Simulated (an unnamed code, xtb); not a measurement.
## Relative energy of two isomers of CH9ClSi3

We compare a, `C[SiH2][SiH2][SiH2]Cl`, a singlet, with b, `C[SiH2][Si@H]([SiH3])Cl`, a singlet. Both are isolated molecules in the gas phase, relaxed with PBE-D3(BJ)/def2-SVP; each stands in its lowest conformer found.

Quicker runs give these differences E(b) − E(a): GFN2-xTB +4.32 kJ/mol; HF/STO-3G −4.11 kJ/mol (at GFN2-xTB geometries); r2SCAN-D4/def2-SVP +2.21 kJ/mol (at GFN2-xTB geometries).

Estimate E(b) − E(a) at the level CCSD(T)/def2-SVP + ΔMP2/def2-TZVPP.

Too close to call at this level: CCSD(T)/def2-SVP + ΔMP2/def2-TZVPP gives E(b) − E(a) = +3.47 kJ/mol.

The same difference at several levels:

```json
{"level": "GFN2-xTB", "geometry": "GFN2-xTB", "E(b) − E(a) (kJ/mol)": "+4.32", "departure from the last row (kJ/mol)": "+0.85", "job, with rough time for the two": "optimisation"}
{"level": "HF/STO-3G", "geometry": "GFN2-xTB", "E(b) − E(a) (kJ/mol)": "−4.11", "departure from the last row (kJ/mol)": "−7.58", "job, with rough time for the two": "single point, 0.36 s"}
{"level": "r2SCAN-D4/def2-SVP", "geometry": "GFN2-xTB", "E(b) − E(a) (kJ/mol)": "+2.21", "departure from the last row (kJ/mol)": "−1.26", "job, with rough time for the two": "single point, 3.6 s"}
{"level": "PBE-D3(BJ)/def2-SVP", "geometry": "PBE-D3(BJ)/def2-SVP", "E(b) − E(a) (kJ/mol)": "+4.88", "departure from the last row (kJ/mol)": "+1.41", "job, with rough time for the two": "optimisation, 38 s"}
{"level": "HF/def2-SVP", "geometry": "PBE-D3(BJ)/def2-SVP", "E(b) − E(a) (kJ/mol)": "+4.24", "departure from the last row (kJ/mol)": "+0.77", "job, with rough time for the two": "part of the CCSD(T) run"}
{"level": "MP2/def2-SVP", "geometry": "PBE-D3(BJ)/def2-SVP", "E(b) − E(a) (kJ/mol)": "+6.58", "departure from the last row (kJ/mol)": "+3.11", "job, with rough time for the two": "part of the CCSD(T) run"}
{"level": "CCSD(T)/def2-SVP", "geometry": "PBE-D3(BJ)/def2-SVP", "E(b) − E(a) (kJ/mol)": "+6.43", "departure from the last row (kJ/mol)": "+2.96", "job, with rough time for the two": "single point"}
{"level": "CCSD(T)/def2-SVP + ΔMP2/def2-TZVPP", "geometry": "PBE-D3(BJ)/def2-SVP", "E(b) − E(a) (kJ/mol)": "+3.47", "departure from the last row (kJ/mol)": "", "job, with rough time for the two": "single point, 33 s"}
```

As drawn, both hold the same kinds of bond in the same numbers.

The largest departure from CCSD(T)/def2-SVP + ΔMP2/def2-TZVPP is that of HF/STO-3G, 7.58 kJ/mol. The last row adds to CCSD(T) the change of the MP2 difference between the two basis sets, here −2.96 kJ/mol.

With thermal terms from frequencies at re-optimised GFN2-xTB minima (ideal gas, soft modes damped towards free rotors, one conformer each, 298.15 K, 1 atm): on the last row, ΔE + ΔZPE = +2.19, ΔH = +3.28, ΔG = −0.12 kJ/mol.

The correlated steps freeze 21 core orbitals. Mirror images aren't counted in ΔG. Programs: unnamed code, xtb 6.7.1; the last row on 4 threads of Arm Neoverse V1 on a shared host.
